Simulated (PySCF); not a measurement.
The calculation used PySCF 2.14.0, delta-SCF UKS SCAN, pcX-2 on the ionised atom, pcseg-1 elsewhere, spin-free X2C. Geometries: GFN2-xTB; isolated species, one conformer each. Kα1 is taken as the energy difference of the 1s-hole and 2p3/2-hole states at the ground state's geometry. The 2p values add to the ΔSCF energy of one spin-free hole a correction within the shell (spin–orbit coupling, ligand field).

| site | P 2p3/2 (eV) |
| --- | --- |
| phosphorus in `OC/P=C\F` | 136.45 |
| P2 in `[CH3:1][P:2]([CH3:3])[CH2:4][PH2:5]` | 135.96 |
| phosphorus in `N#Cc1cocp1` | 137.03 |

Problem. What are the P 1s binding energies, and the Kα1 emission energies that follow?

Solution. 
```json
{"site": "P2 in `[CH3:1][P:2]([CH3:3])[CH2:4][PH2:5]`", "bonded to": "3 C", "1s (eV)": "2149.57", "2p3/2 (eV)": "135.96", "Kα1 = 1s − 2p3/2 (eV)": "2013.61"}
{"site": "phosphorus in `OC/P=C\\F`", "bonded to": "C (double bond) and C", "1s (eV)": "2149.95", "2p3/2 (eV)": "136.45", "Kα1 = 1s − 2p3/2 (eV)": "2013.50"}
{"site": "phosphorus in `N#Cc1cocp1`", "bonded to": "2 C (aromatic in the SMILES)", "1s (eV)": "2150.56", "2p3/2 (eV)": "137.03", "Kα1 = 1s − 2p3/2 (eV)": "2013.53"}
```

Ranges: 1s 0.99 eV, 2p3/2 1.07 eV, Kα1 0.11 eV. A straight-line fit of 1s on 2p3/2 has slope 0.93.

Timing: 3 timed runs behind this (inputs of 9 to 15 atoms) needed 32 s to 3.1 min of wall time each, on one thread of Arm Neoverse V1 (where recorded). Some hosts were shared with other jobs, which can slow a run.
